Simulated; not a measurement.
Reactions of `[F][Ge]([F])([F])[F]`.

Calculated with an electronic-structure code (gas phase, PBE0-D4/def2-TZVP geometries, no zero-point term in ΔE). CCSD(T)/CBS is the MP2 limit (def2-TZVPP, def2-QZVPP) plus CCSD(T) − MP2 in def2-TZVPP, frozen cores. This one scheme is used for every species. Functionals use def2-TZVPP. B3LYP here is the variant with VWN-RPA as its local correlation; programs differ in this. Elements past krypton have def2 core potentials. For Ge, I outer-core shells are correlated without core-valence functions, which leaves a few kJ/mol of doubt a bond. Scalar relativity is left out up to krypton. One conformer a species, not always the lowest.

```tsv
reaction	B3LYP-D4 (eV)	MP2/CBS(def2) (eV)	B2PLYP (eV)	ωB97M-V (eV)	CCSD(T)/CBS(def2) (eV)
`[F][Ge]([F])([F])[F]` → F₂ + `[F][Ge][F]`	6.69	7.54	7.03	6.91	7.12
`[F][Ge]([F])([F])[F]` + CH₃OH → `C[O][Ge]([F])([F])[F]` + H–F	0.12	0.03	0.15	0.14	0.05
`[F][Ge]([F])([F])[F]` + H₂ → `[F][GeH]([F])[F]` + H–F	0.25	0.24	0.28	0.27	0.22
`[F][Ge]([F])([F])[F]` + HI → `[F][Ge]([F])([F])[I]` + H–F	-0.26	-0.37	-0.17	-0.21	-0.28
```

Largest T1 diagnostic: 0.015, for `[F][Ge][F]`.

Wall-clock times of runs on species here: MP2/def2-QZVPP single point (3 runs), 10 s to 1.8 min each. They ran on 2 to 4 threads of Arm Neoverse V2 (where recorded), plus one NVIDIA H100 GPU for one of the runs. Some shared hosts and GPUs; development build.
